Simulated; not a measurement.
**Question.** Name a neutral molecule of Al, C, F, Si and H with LUMO energy (PBE0/def2-TZVPP) between -1.95 and -1.65 eV and HOMO energy (ωB97M-V/def2-TZVPP) between -9.80 and -9.50 eV (PBE0-D4/def2-TZVP geometry).

**Answer.** `F[C]1=C([SiH3])[CH2][AlH]1` (-1.73 eV, -9.54 eV); `C[SiH2][AlH][F]` (-1.67 eV, -9.52 eV); `C=[CH][Al]([F])[SiH3]` (-1.68 eV, -9.72 eV). Other molecules can fit too; these were computed, each in one conformer that needn't be the lowest.

Wall-clock time of a run on species here: PBE0-D4/def2-TZVP vibrational analysis, 2.8 min. It ran on 2 threads of Arm Neoverse V1. Shared host; development build.
